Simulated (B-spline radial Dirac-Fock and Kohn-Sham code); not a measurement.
# Hs¹⁰³⁺: scattering cross sections and density moments

System: Hs¹⁰³⁺ in the configuration [He] 2s2 2p1 (predicted ground configuration).

Model: Dirac-Fock densities. Program: a radial B-spline solver.

```
Sum of ⟨r⟩                          : 0.1455 bohr
Sum of ⟨r²⟩                         : 0.006701 bohr²
Sum of ⟨1/r⟩                        : 467.91 per bohr
Langevin diamagnetic susceptibility : -0.00531 × 10⁻⁶ cm³/mol
Lamb shielding (α²/3)Σ⟨1/r⟩         : 8306 ppm
```

Coherent scattering is the Thomson cross section weighted by f₀², without anomalous dispersion; incoherent scattering is Klein-Nishina weighted by S. The Lamb formula is the non-relativistic shielding expression. Electron correlation is left out. A dash stands where the photon energy is too low for the impulse approximation behind that column.

```
hν (keV)  coherent (b)  incoherent (b)  incoherent per electron (b)
       1         16.63               –                            –
  8.0478         16.56               –                            –
 17.4793         16.31               –                            –
      30         15.72               –                            –
      50         14.32               –                            –
     100         10.15               –                            –
     200         5.161               –                            –
    1000        0.5603          0.9142                        0.183
```

Values without a named source are computed, but for edge energies of neutral atoms, which are taken from tables.
